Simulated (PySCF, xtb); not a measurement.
C₄H₁₀BN, SMILES C/C=N/B(C)C.

Geometry optimised at B3LYP-D3(BJ)/def2-SVP. The structure was generated by enumeration; whether it is a known compound was not checked. The values are those of a single conformer.

Calculation: C-PCM-M06-2X/def2-SVP in PySCF.

The values are the electrostatic part of the solvation free energy, E(continuum) − E(gas) at the gas-phase geometry, in a cavity of scaled van der Waals radii (PySCF's table); cavitation and dispersion terms are not included. In vacuum the orbital gap is 9.36 eV. The dipole moment in vacuum is 1.98 D.

Computed values in water (ε = 78.36), 2-propanol (ε = 19.26), dimethylsulfoxide (ε = 46.83):
```csv
solvent,ε,ΔG(elec) (kcal/mol),dipole (D),gap (eV)
water,78.36,-2.0,2.57,9.41
2-propanol,19.26,-1.9,2.54,9.40
dimethylsulfoxide,46.83,-2.0,2.56,9.41
```

For comparison, GFN2-xTB/ALPB(water) (xtb, at the GFN2-xTB geometry, all terms of that model) gives -1.4 kcal/mol.
